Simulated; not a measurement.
Question: All-electron atom: Sg4+ in [Hg] 5f14 6p5 6d2 6f1 (not the ground configuration). Method: Dirac Kohn-Sham, OLYP, spin-unpolarised, spherical densities, point nucleus; open shells fill j = l - 1/2 first; computed with a radial shooting solver on a logarithmic mesh with Libxc functionals. Some entries of the table are withheld. Estimate them.

| orbital | occ. | eigenvalue (eV) | <r> (bohr) | <1/r> (bohr^-1) |
|---|---|---|---|---|
| 1s1/2 | 2 | -165973.8 | 0.01081 | 165.8 |
| 2s1/2 | 2 | -32893.75 | 0.04451 | 43.44 |
| 2p1/2 | 2 | -31819.43 | (1) | (2) |
| 2p3/2 | 4 | -23825.40 | (3) | (4) |
| 3s1/2 | 2 | -8701.727 | 0.1172 | 15.37 |
| 3p1/2 | 2 | -8222.407 | 0.1092 | 15.21 |
| 3p3/2 | 4 | -6312.553 | 0.1313 | 10.88 |
| 3d3/2 | 4 | -5615.664 | (5) | 10.79 |
| 3d5/2 | 6 | -5268.566 | (6) | 10.08 |
| 4s1/2 | 2 | -2435.325 | 0.2521 | (7) |
| 4p1/2 | 2 | -2212.630 | 0.2486 | 6.420 |
| 4p3/2 | 4 | -1680.352 | 0.2897 | 4.944 |
| 4d3/2 | 4 | -1347.162 | 0.2819 | 4.777 |
| 4d5/2 | 6 | -1256.729 | 0.2932 | 4.524 |
| 4f5/2 | 6 | -817.6314 | 0.2736 | 4.301 |
| 4f7/2 | 8 | -791.6530 | 0.2789 | 4.206 |
| 5s1/2 | 2 | -627.1824 | 0.5050 | 3.002 |
| 5p1/2 | 2 | -532.5444 | 0.5174 | 2.879 |
| 5p3/2 | 4 | -387.1443 | 0.6015 | 2.306 |
| 5d3/2 | 4 | -253.2504 | 0.6463 | 2.094 |
| 5d5/2 | 6 | -232.1942 | 0.6733 | 1.989 |
| 6s1/2 | 2 | -138.3120 | 1.070 | 1.286 |
| 6p1/2 | 2 | -107.4330 | 1.161 | 1.169 |
| 6p3/2 | 3 | -80.6141 | 1.385 | 0.9382 |
| 5f5/2 | 6 | -79.4597 | (8) | 1.556 |
| 5f7/2 | 8 | -75.6833 | (9) | 1.514 |
| 6d3/2 | 2 | -45.8002 | 1.763 | 0.7222 |
| 6d5/2 | 0 | -43.3814 | 1.846 | 0.6866 |
| 6f5/2 | 1 | (10) | 3.377 | 0.3631 |
| 6f7/2 | 0 | (11) | 3.423 | 0.3584 |

Answer: 
(1) 2p1/2 <r> (bohr): 0.03520
(2) 2p1/2 <1/r> (bohr^-1): 43.13
(3) 2p3/2 <r> (bohr): 0.04757
(4) 2p3/2 <1/r> (bohr^-1): 26.91
(5) 3d3/2 <r> (bohr): 0.1122
(6) 3d5/2 <r> (bohr): 0.1184
(7) 4s1/2 <1/r> (bohr^-1): 6.557
(8) 5f5/2 <r> (bohr): 0.8409
(9) 5f7/2 <r> (bohr): 0.8624
(10) 6f5/2 eigenvalue (eV): -18.9539
(11) 6f7/2 eigenvalue (eV): -18.7920

Cost: the run behind this took 0.32 s of wall time on one thread (processor not recorded).
